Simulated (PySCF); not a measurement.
Predicted microwave data (PBE0/pcSseg-1 in PySCF (dipole) on a GFN2-xTB geometry, gas phase) for one isomer of C10H8N2:

* Rotational constants: A = 1213, B = 450.1, C = 384.4 MHz
* Dipole components: |μa| = 3.17 D, |μb| = 2.13 D, |μc| = 3.77 D
* Inertial defect: -224.59 u·Å²
* κ: -0.84

Question: Which structure is it? (One computed conformer of each.)
A. `[cH:1]1[cH:2][cH:3][c:4](-[c:5]2[cH:6][cH:7][n:8][n:9][cH:10]2)[cH:11][cH:12]1` with C3–C4–C5–C6 39°
B. `[CH2:1]=[N:2][c:3]1[cH:4][cH:5][cH:6][c:7]2[cH:8][cH:9][cH:10][n:11][c:12]12` with C1–N2–C3–C4 138°
C. `[cH:1]1[cH:2][n:3][cH:4][c:5](-[c:6]2[cH:7][cH:8][n:9][cH:10][cH:11]2)[cH:12]1` with C4–C5–C6–C7 -139° (3,4'-bipyridine)
D. `[CH2:1]=[C:2]([C:3]#[C:4][C:5]#[N:6])/[CH:7]=[CH:8]/[CH2:9][CH2:10][C:11]#[N:12]` with C1–C2–C7–C8 180°, C7–C8–C9–C10 115°, C8–C9–C10–C11 -61°
E. `[CH:1]#[C:2][CH2:3][n:4]1[n:5][cH:6][c:7]2[cH:8][cH:9][cH:10][cH:11][c:12]12` with C2–C3–N4–N5 117°
F. `[cH:1]1[cH:2][cH:3][c:4](-[c:5]2[cH:6][cH:7][cH:8][cH:9][n:10]2)[n:11][cH:12]1` with C3–C4–C5–C6 180° (2,2'-bipyridine)

Answer: D. It is C=C(C#CC#N)/C=C/CCC#N, an asymmetric top, point group C1. The candidates at the same level (rigid rotor, commonest isotopes):

```
               SMILES  A (MHz)  B (MHz)  C (MHz)  μa (D)  μb (D)  μc (D)  Δ (u·Å²)  point group                        rotor
    C#CCn1ncc2ccccc21     1674    826.0    599.9    0.08    1.49    0.46    -71.37           C1               asymmetric top
  c1ccc(-c2ccccn2)nc1     2984    596.3    497.0    0.00    0.00    0.00      0.00          C2h  near-prolate asymmetric top
  c1cncc(-c2ccncc2)c1     3023    554.9    487.0    1.36    1.80    0.67    -40.08           C1  near-prolate asymmetric top
C=C(C#CC#N)/C=C/CCC#N     1213    450.1    384.4    3.17    2.13    3.77   -224.59           C1               asymmetric top
    C=Nc1cccc2cccnc12     1428     1088    624.3    1.86    0.49    1.24     -8.99           C1               asymmetric top
  c1ccc(-c2ccnnc2)cc1     3011    554.6    485.6    4.46    1.97    0.72    -38.43           C1  near-prolate asymmetric top
```

`c1ccc(-c2ccnnc2)cc1` has A 148 % too high; `C=Nc1cccc2cccnc12` has B 142 % too high; `c1cncc(-c2ccncc2)c1` has A 149 % too high; `C#CCn1ncc2ccccc21` has B 84 % too high; `c1ccc(-c2ccccn2)nc1` has A 146 % too high. No structure here is proved a minimum.

Timing: 6 timed runs behind this (PBE0/pcSseg-1 NMR shielding; inputs of 20 atoms) took 46 s to 2.7 min of wall time each (median 60 s), on one thread of Arm Neoverse V1 (where recorded). Some hosts were shared, so the times are rough.
